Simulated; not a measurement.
Reactions of `CCCC(C)(C)CC`.

Program: an electronic-structure code. Geometries: PBE0-D4/def2-TZVP. ΔE: electronic, gas phase. CCSD(T)/CBS adds triple-zeta CCSD(T) − MP2 to the extrapolated MP2 energy (def2 sets, frozen cores). This one scheme is used for every species. Functionals use def2-TZVPP. Triplets are unrestricted, without spin–orbit coupling. For Ge outer-core shells are correlated without core-valence functions, which leaves a few kJ/mol of doubt a bond. Scalar relativity is left out up to krypton. One conformer a species, not always the lowest.

```tsv
reaction	CCSD(T)/CBS(def2) (kcal/mol)
`CCCC(C)(C)CC` + H₂ → `CCCC(C)(C)C` + CH₄	?
`CCCC(C)(C)CC` + `N[SiH](N)O` → `CN[SiH](N)O` + `CCC(C)(C)CC`	10.4
`CCCC(C)(C)CC` + `[OH][Ge][SH]` → `C[S][Ge][OH]` + `CCCC(C)CC`	4.7
`CCCC(C)(C)CC` + H₂ → `CCCC(C)C` + ethane	-12.4
`CCCC(C)(C)CC` → `CC(C)(C)C(C)(C)C`	0.0
`CCCC(C)(C)CC` + `N=CCCl` → `C/N=C\CCl` + `CCCC(C)CC`	?
`CCCC(C)(C)CC` → `CCC(CC)C(C)C`	2.4
`CCCC(C)(C)CC` → `CCCC(C)CC` + `[CH2]` (triplet)	105.8
`CCCC(C)(C)CC` + CH₄ → `CCC(C)(C)CC` + ethane	2.3
`CCCC(C)(C)CC` → `CCC(C)(C)C(C)C`	?
```

(1) Fill in the missing values. (An estimate is asked.)

Largest T1 diagnostic: 0.015, for `[OH][Ge][SH]`.

Results:

(1) Computed: `CCCC(C)(C)CC` + H₂ → `CCCC(C)(C)C` + CH₄: -16.7 kcal/mol; `CCCC(C)(C)CC` + `N=CCCl` → `C/N=C\CCl` + `CCCC(C)CC`: +10.0 kcal/mol; `CCCC(C)(C)CC` → `CCC(C)(C)C(C)C`: +0.7 kcal/mol.

Wall-clock times of runs on species here (2 to 26 atoms): PBE0-D4/def2-TZVPP single point (18 runs), 0.05 to 12 s each on 2 to 6 threads, plus one NVIDIA H100 GPU for 8 of the runs; CCSD(T)/def2-TZVPP single point (18 runs), 0.1 s to 4.5 min each on 2 to 6 threads, plus one NVIDIA H100 GPU for 9 of the runs. They ran on AMD EPYC 7R13 or Arm Neoverse V1 (where recorded). Some hosts and some GPUs were shared, so the times are rough. The program was a development build.
